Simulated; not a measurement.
A made-up structure of C2HBF, doublet:

```tsv
atom	x (Å)	y (Å)	z (Å)
C1	-0.6846	1.0698	-0.2587
C2	-0.1163	0.0300	-0.0124
B3	0.3689	-1.3475	0.2996
F4	1.6024	-1.7459	0.4479
H5	0.4277	0.8896	0.2855
```

It is relaxed with PBE-D4/def2-SVP and then PBE0-D4/def2-TZVP. Atoms count as bonded within 1.22 times the sum of their covalent radii (H–H: 0.88 Å). The end point is not checked to be a true minimum.

Task: Does its bonding change? (Judge from chemistry; the calculation decides.)

Result: By the calculation: Yes. Formed: none; broken: C2–H5.

Where it ends: The first stage lowers the energy by 2.66 eV in 19 steps. It ends as C₂HBF ([CH][C][B][F]):
```csv
atom,x (Å),y (Å),z (Å)
C1,-0.0898,1.0024,0.0242
C2,0.2184,-0.1643,0.1185
B3,0.3798,-1.6483,0.1603
F4,1.4363,-2.3279,0.5128
H5,-0.3466,2.0341,-0.0539
```

Labels in which every atom is bracketed show which atoms are joined, not bond orders.

For scale, one of the runs: PBE0-D4/def2-TZVP relaxation, 130 basis functions, launched by `dft run in.yaml --threads 2 --pin off --events-out ev --progress --plain --max-ram 4352MiB`. Hardware: 2 CPU threads of an Arm Neoverse V2, shared host. Wall time about 20 s.
